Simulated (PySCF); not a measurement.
Two species compared at the same levels of theory.

First species: C₂H₁₁B₄N₃.
Numbering: `[CH3:1][B:2]([CH3:3])[N:4]1[BH:5][NH:6][BH:7][NH:8][BH:9]1` (hydrogens: H10, H11, H12 on C1; H13, H14, H15 on C3; H16 on B5; H17 on N6; H18 on B7; H19 on N8; H20 on B9)

Second species: C2H11B3N4.
SMILES: `CN(C)B1NBNBN1`

Levels: B3LYP/def2-SVPD for HOMO energy, LUMO energy, HOMO–LUMO gap and static isotropic polarisability; TDDFT B3LYP/def2-SVPD for lowest singlet excitation; TDA B3LYP/def2-SVPD for lowest triplet excitation (Tamm–Dancoff); ΔSCF B3LYP/def2-SVPD for vertical ionisation energy. Geometries: PBE0-D3(BJ)/def2-SVP. Each structure is a single optimised conformer of the isolated species, non-relativistic unless stated; the electronic structure was computed with PySCF and density fitting.

(1) Which of the two has the higher T1 energy, and by how much?

(2) Which of the two has the higher HOMO energy, and by how much?

(3) Which has the higher S1 energy?

(4) Which of the two has the higher vertical ionisation energy, and by how much?

(5) Which of the two has the higher HOMO–LUMO gap, and by how much?

(6) Which of the two has the higher static isotropic polarisability, and by how much?

(7) Which has the higher LUMO energy?

Answers

(1) The first: 5.71 eV against 5.24 eV, a difference of 0.47 eV.

(2) The second: -6.15 eV against -7.93 eV, a difference of 1.78 eV.

(3) The first: 6.13 eV against 5.30 eV, a difference of 0.83 eV.

(4) The first: 10.21 eV against 8.05 eV, a difference of 2.16 eV.

(5) The first: 7.20 eV against 6.17 eV, a difference of 1.03 eV.

(6) The first: 99.9 au against 97.5 au, a difference of 2.4 au.

(7) The second: 0.02 eV against -0.73 eV, a difference of 0.75 eV.

On the first: In wavenumbers S1 is 49400 cm⁻¹ (1 eV = 8065.54 cm⁻¹). The ΔSCF ionisation energy exceeds −ε(HOMO) by 2.28 eV with B3LYP; the lowest state found was started with its hole in HOMO−1.

On the second: The vertical singlet–triplet gap S1 − T1 is 0.06 eV (TDDFT singlet less Tamm–Dancoff triplet; S1: HOMO→LUMO, weight 0.98; T1: HOMO→LUMO, weight 0.97). No computed singlet falls in the visible range (750 to 380 nm, 1.65 to 3.26 eV); S1 lies 2.04 eV above its blue end.

Timing: of two timed runs behind this (TDDFT B3LYP/def2-SVPD; inputs of 20 atoms), the shorter needed 91 s of wall time and the longer 18 min, on one thread of AMD EPYC 9B14 or Intel Xeon at 2.5 GHz. The hosts were shared with other jobs.
